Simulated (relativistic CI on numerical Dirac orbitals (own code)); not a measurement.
Radial Dirac CI calculation of Mc⁶⁴⁺: levels, rates and radial parameters.

Command:

```sh
python run_levels.py task.json out
```

Input:

```
atom Mc  Z=115  charge=64  electrons=51
nucleus A=290  rms_radius_fm=6.1036
hamiltonian dirac-coulomb  breit=on  qed=on  c_scale=1
orbitals kli  potential=per-configuration
slater_scale 1
correlation none
mixing on
configurations
  [Kr] 4d10 4f5
  [Kr] 4d9 4f6
  [Kr] 4d8 4f7
  [Kr] 4d10 4f4 5s
  [Kr] 4d10 4f3 5s2
  [Kr] 4d10 4f3 5s 5p
  [Ar] 3d10 4s 4p6 4d10 4f6
  [Kr] 4d10 4f4 5d
  [Kr] 4d9 4f4 5s2
  [Kr] 4d10 4f4 5g
end
```

Hardware: one thread of Intel Xeon Platinum 8259CL, on a shared host. Rates were computed among at most 200 levels.

(1) How large is the problem, and how long does it take?

Answers

(1) 21049 determinants at the lowest M give 21049 levels; 75 SCF iterations in all; about 450 s of CPU and 1.9 GiB at the peak.
